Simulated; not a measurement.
Values are calculated unless marked as measured or tabulated.
Species: Zn XXI. Configuration: [Ne]. Code: a radial shooting solver on a logarithmic mesh with Libxc functionals. Model: scalar-relativistic Kohn-Sham, LDA (Slater exchange, Perdew-Wang correlation), spin-polarised, spherical densities, finite nucleus; Fermi nuclear charge, rms radius 3.9283 fm.

Local quantities along the radius. ELF = 1/(1 + alpha^2) is the electron localisation function; alpha = (tau - tau_W)/tau_unif compares the Pauli kinetic energy density with that of the uniform gas (summed over spins); r v_xc is r times the local exchange-correlation potential of spin up (hartree bohr); s = |grad rho|/(2 (3 pi^2)^(1/3) rho^(4/3)) is the reduced gradient; 4 pi r^2 rho is in e/bohr. tau is taken from the large components.

r (bohr)	ELF	alpha	r v_xc	s	4 pi r^2 rho
0.002481	1.000	0.01660	-0.06449	0.4902	1.394
0.003006	1.000	0.01701	-0.07709	0.4756	1.965
0.003642	1.000	0.01766	-0.09194	0.4652	2.751
0.004413	1.000	0.01859	-0.1094	0.4588	3.820
0.00539	1.000	0.01996	-0.1306	0.4560	5.323
0.006531	1.000	0.02179	-0.1542	0.4570	7.231
0.007914	0.999	0.02431	-0.1813	0.4618	9.683
0.009589	0.999	0.02786	-0.2118	0.4707	12.74
0.01171	0.999	0.03317	-0.2473	0.4847	16.58
0.01419	0.998	0.04074	-0.2844	0.5036	20.81
0.0172	0.997	0.05231	-0.3239	0.5288	25.33
0.02083	0.995	0.07076	-0.3644	0.5616	29.72
0.02545	0.989	0.1035	-0.4058	0.6052	33.52
0.03083	0.975	0.1598	-0.4424	0.6565	35.76
0.03736	0.934	0.2651	-0.4736	0.7148	36.08
0.04527	0.821	0.4662	-0.4979	0.7686	34.44
0.05529	0.583	0.8466	-0.5170	0.7866	31.40
0.067	0.357	1.343	-0.5360	0.7133	28.70
0.08118	0.279	1.608	-0.5675	0.5365	27.95
0.09836	0.360	1.333	-0.6212	0.3632	30.11
0.1201	0.576	0.8588	-0.6965	0.3059	34.61
0.1456	0.759	0.5630	-0.7695	0.3592	38.32
0.1764	0.848	0.4230	-0.8211	0.4768	38.14
0.2137	0.876	0.3769	-0.8328	0.6525	32.47
0.261	0.861	0.4017	-0.7906	0.9344	22.32
0.3163	0.791	0.5142	-0.6969	1.390	12.25
0.3832	0.605	0.8078	-0.5628	2.229	5.081
0.4643	0.278	1.610	-0.4104	3.949	1.505
0.5672	0.048	4.461	-0.2607	8.192	0.2752
0.6872	0.004	16.73	-0.1470	19.36	0.03271

On this mesh the ELF has minima near r = 0.081 bohr, which separate the shells, and maxima near 0.21 (0.88).

Self-consistent cycle (total energy in hartree, residual of the potential): 1: -1558.387050, 3e+01; 2: -1562.406936, 2e+01; 3: -1565.785983, 3e-01; 4: -1565.794638, 2e-01; 5: -1565.794060, 4e-03; 6: -1565.794073, 4e-05; 7: -1565.794073, 3e-05; 8: -1565.794073, 2e-05; 9: -1565.794073, 8e-06; 10: -1565.794073, 4e-06; 11: -1565.794073, 2e-06; 12: -1565.794073, 1e-09.

The run behind this took 0.08 s of wall time on one thread (processor not recorded).
